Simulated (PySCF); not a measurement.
Isomers of C8H8N2.

All values: PBE0/pcSseg-1 (PySCF) at GFN2-xTB geometries, gas phase, one conformer each.

**Question.** Rank by the highest IAO charge on any atom, highest value first.
A. `[CH:1]#[C:2][c:3]1[cH:4][cH:5][n:6][n:7][c:8]1[CH2:9][CH3:10]` with N7–C8–C9–C10 -98°
B. `[H]/[N:4]=[C:3](/[CH:2]=[CH2:1])[c:5]1[cH:6][cH:7][cH:8][cH:9][n:10]1` with C1–C2–C3–N4 0°, C2–C3–C5–C6 180°
C. `Cc1ccc2nccn2c1`
D. `Cc1ccc2cn[nH]c2c1`

**Answer.** D (+0.300 e), B (+0.237 e), A (+0.210 e), C (+0.180 e).

**Question.** Rank by the highest Hirshfeld charge on any atom, lowest value first.
A. `[H]/[N:4]=[C:3](/[CH:2]=[CH2:1])[c:5]1[cH:6][cH:7][cH:8][cH:9][n:10]1` with C1–C2–C3–N4 0°, C2–C3–C5–C6 180°
B. `c12c(cn[nH]2)ccc(c1)C`
C. `CC1=CN2C=CN=C2C=C1`

**Answer.** C (+0.079 e), A (+0.100 e), B (+0.157 e).

**Question.** Rank by the lowest IAO charge on any atom, lowest value first.
A. `[CH:1]#[C:2][c:3]1[cH:4][cH:5][n:6][n:7][c:8]1[CH2:9][CH3:10]` with N7–C8–C9–C10 -98°
B. `[CH:1]#[C:2][c:3]1[cH:4][cH:5][n:6][n:7]1[CH2:8][CH:9]=[CH2:10]` with N6–N7–C8–C9 -91°, N7–C8–C9–C10 -125°
C. `[H]/[N:4]=[C:3](/[CH:2]=[CH2:1])[c:5]1[cH:6][cH:7][cH:8][cH:9][n:10]1` with C1–C2–C3–N4 0°, C2–C3–C5–C6 180°

**Answer.** C (-0.444 e), A (-0.412 e), B (-0.307 e).

All values together:

```csv
SMILES,μ (D),HOMO (eV),LUMO (eV),lowest IAO charge (e),highest IAO charge (e),lowest Hirshfeld charge (e),highest Hirshfeld charge (e)
C#Cc1cnncc1CC,4.78,-6.70,-1.96,-0.411 (C),+0.210 (H),-0.113 (C),+0.101 (H)
C#Cc1cc(C)c(C)nn1,4.67,-6.59,-1.45,-0.436 (C),+0.207 (H),-0.118 (C),+0.098 (H)
Cc1ccc2nccn2c1,3.76,-6.12,-0.94,-0.422 (C),+0.180 (C),-0.222 (N),+0.079 (C)
C#Cc1ccnnc1CC,4.00,-6.72,-2.00,-0.412 (C),+0.210 (H),-0.115 (C),+0.101 (H)
C#Cc1ccnn1C1CC1,1.63,-6.84,-0.66,-0.294 (C),+0.207 (H),-0.121 (N),+0.096 (H)
Cc1ccc2cn[nH]c2c1,2.17,-6.47,-0.72,-0.423 (C),+0.300 (H),-0.144 (N),+0.157 (H)
C#Cc1ccnn1CC=C,1.80,-6.85,-0.69,-0.307 (C),+0.206 (H),-0.140 (N),+0.096 (H)
[H]/N=C(/C=C)c1ccccn1,3.64,-7.18,-1.93,-0.444 (N),+0.237 (H),-0.219 (N),+0.100 (H)
Cc1cccc2[nH]ncc12,1.52,-6.34,-0.75,-0.426 (C),+0.300 (H),-0.142 (N),+0.158 (H)
```

Conformers: `[CH:1]#[C:2][c:3]1[cH:4][n:5][n:6][cH:7][c:8]1[CH2:9][CH3:10]` with C7–C8–C9–C10 95°; `[CH:1]#[C:2][c:3]1[cH:4][cH:5][n:6][n:7][c:8]1[CH2:9][CH3:10]` with N7–C8–C9–C10 -98°; `[CH:1]#[C:2][c:3]1[cH:4][cH:5][n:6][n:7]1[CH:8]1[CH2:9][CH2:10]1` with N6–N7–C8–C9 35°; `[CH:1]#[C:2][c:3]1[cH:4][cH:5][n:6][n:7]1[CH2:8][CH:9]=[CH2:10]` with N6–N7–C8–C9 -91°, N7–C8–C9–C10 -125°; `[H]/[N:4]=[C:3](/[CH:2]=[CH2:1])[c:5]1[cH:6][cH:7][cH:8][cH:9][n:10]1` with C1–C2–C3–N4 0°, C2–C3–C5–C6 180°.

Run times: 9 timed runs behind this (PBE0/pcSseg-1 NMR shielding; inputs of 18 atoms) took 29 s to 1.8 min of wall time each (median 41 s), on one thread of various Arm Neoverse and Intel Xeon processors (where recorded). Some hosts were shared with other jobs.
